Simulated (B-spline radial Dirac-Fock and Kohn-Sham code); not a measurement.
## Dipole and non-dipole photoemission parameters of Cf²⁺ 5f7/2

System: Cf²⁺, 1s2 2s2 2p6 3s2 3p6 3d10 4s2 4p6 4d10 4f14 5s2 5p6 5d10 5f10 6s2 6p6; threshold 23.61 eV (orbital energy of the model). Model: Dirac-Hartree-Slater photoionisation with a Latter tail; cross sections with all multipoles, angular parameters from the dipole term and its interference with E2. Program: a radial atomic solver.

Input of the calculation (task.json; shells as n, l, electrons):

```json
{"items": [{
  "Z": 98,
  "q": 2,
  "cfg": [[1, 0, 2], [2, 0, 2], [2, 1, 6], [3, 0, 2], [3, 1, 6], [3, 2, 10], [4, 0, 2], [4, 1, 6], [4, 2, 10], [4, 3, 14], [5, 0, 2], [5, 1, 6], [5, 2, 10], [5, 3, 10], [6, 0, 2], [6, 1, 6]],
  "A": 251,
  "rrms": 5.8435,
  "do": "xps",
  "hv": [50.6, 85.9, 100, 150, 155.0, 180.0, 207.0, 259.0, 314.0, 474.0, 600, 994.0, 1000, 1300.0, 1540.0, 1650.0, 2010.0, 2260.0, 2440.0, 3350.0, 3570.0, 3590.0, 4560.0, 6000, 7400.0, 8047.8, 9251.7, 11700.0, 12000]
}]}
```

Launch: `python xray2_run.py task.json out`

| hν (eV) | σ (kb) | β | γ | δ |
| --- | --- | --- | --- | --- |
| 50.6 | 9430 | 0.449 | 0.002 | 0.008 |
| 85.9 | 10200 | 0.377 | -0.002 | 0.009 |
| 100 | 8050 | 0.440 | -0.004 | 0.009 |
| 150 | 1780 | 0.859 | -0.038 | 0.006 |
| 155 | 1460 | 0.919 | -0.047 | 0.006 |
| 180 | 505 | 1.289 | -0.118 | 0.010 |
| 207 | 136 | 1.787 | -0.319 | 0.039 |
| 259 | 40.9 | -0.861 | -0.327 | 0.123 |
| 314 | 105 | -0.539 | 0.039 | 0.028 |
| 474 | 182 | 0.314 | 0.036 | -0.005 |
| 600 | 162 | 0.571 | 0.000 | -0.004 |
| 994 | 78.4 | 0.920 | -0.032 | 0.015 |
| 1000 | 77.6 | 0.923 | -0.032 | 0.016 |
| 1300 | 45.0 | 1.028 | 0.002 | 0.031 |
| 1540 | 30.3 | 1.074 | 0.048 | 0.043 |
| 1650 | 25.5 | 1.087 | 0.072 | 0.048 |
| 2010 | 15.3 | 1.113 | 0.159 | 0.063 |
| 2260 | 11.1 | 1.119 | 0.224 | 0.074 |
| 2440 | ? | ? | ? | ? |
| 3350 | 3.46 | 1.099 | 0.503 | 0.115 |
| 3570 | 2.83 | 1.090 | 0.557 | 0.124 |
| 3590 | 2.78 | 1.089 | 0.561 | 0.124 |
| 4560 | 1.27 | 1.046 | 0.777 | 0.160 |
| 6000 | 0.494 | 0.981 | 1.047 | 0.213 |
| 7400 | 0.231 | 0.924 | 1.264 | 0.263 |
| 8047.8 | 0.169 | 0.899 | 1.352 | 0.285 |
| 9251.7 | 0.0997 | 0.858 | 1.495 | 0.327 |
| 11700 | 0.0398 | 0.784 | 1.727 | 0.410 |
| 12000 | 0.0360 | 0.776 | 1.751 | 0.420 |

Question: Give the values at 2440 eV.

Answer: σ = 8.93 kb, β = 1.120, γ = 0.271, δ = 0.081.
